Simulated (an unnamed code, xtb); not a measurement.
PBE against PBE0 for C5H11Si (SMILES [CH2][Si](C)(C)C=C), multiplicity 2. Each level is taken at its own relaxed geometries (xtb for GFN2-xTB; the unnamed code for the rest; where no basis is named, def2-TZVP; DFT functionals carry a dispersion term only where D3 is named).

The structure compared is the lowest at PBE0 among those that both levels reach and that pass the checks made (modes over 15 cm⁻¹, clear bonding, no singlet with degenerate open orbitals and, where defined, T1 under 0.022 for singlets or 0.03 for open shells and <S²> within 0.1 of the pure value). Its geometry at PBE0:

```xyz
17

C     -0.5065    -0.5610     1.9998
Si    -0.2466    -0.2128     0.2006
C     -0.9474    -1.6346    -0.8001
C     -1.0772     1.4021    -0.2670
C      1.5936    -0.0796    -0.1254
C      2.2112     1.0097    -0.5758
H     -0.8545    -1.5175     2.3802
H     -0.2887     0.1714     2.7727
H     -0.4491    -2.5747    -0.5486
H     -0.8146    -1.4625    -1.8712
H     -2.0161    -1.7601    -0.6066
H     -2.1558     1.3344    -0.1046
H     -0.7023     2.2338     0.3348
H     -0.9102     1.6418    -1.3206
H      2.2089    -0.9578     0.0744
H      3.2841     1.0407    -0.7483
H      1.6709     1.9267    -0.7952
```
Charge 0, spin multiplicity 2.

```tsv
quantity	GFN2-xTB	PBE	PBE0	PBE − PBE0
isomer [CH2]C(C)([SiH3])C=C, with Si and a methyl carbon exchanged (bonds: 4 C–C, 8 C–H, 1 C–Si, 3 H–Si) (C1) above [CH2][Si](C)(C)C=C (C1) (kcal/mol)	-	27.0	28.0	-1.0
mean C–C bond (Å)	1.322	1.341	1.331	+0.010
mean C–H bond (Å)	1.082	1.098	1.091	+0.007
mean C–Si bond (Å)	1.893	1.879	1.869	+0.010
highest mode (cm⁻¹)	3133	3140	3225	-84
harmonic zero-point energy (kcal/mol)	86.49	84.99	87.53	-2.54
```

A dash: that level gave no like point that passes the checks.

Energy differences are electronic, without zero-point terms. The ab initio and DFT runs are unrestricted. Only some starts were tried; other isomers or loose complexes may lie lower. Modes are matched by rank, not by symmetry. 

PBE0 is itself an approximate functional, so these are differences between two approximations. Differences are taken before rounding.
Like structures have the same bonds, angles within 12° and torsions within 30°; open shells and d-metal species must also agree within 0.045 Å and 12 % in the top mode, and such a diatomic may not be both longer by over 0.015 Å and stiffer by over 3 % at one level, to screen out the grossest mismatches of electronic state.
GFN2-xTB: This xTB method has no spin polarisation; the multiplicity only sets the occupations.
Bonds are judged by distance (1.2 times the sum of covalent radii, 1.32 for bridging hydrogen, 1.5 where pieces are held stiffly; atoms across a flat four-ring of two O, N, S or halogen bridges, and doubly bridged s-block atoms, are not joined).
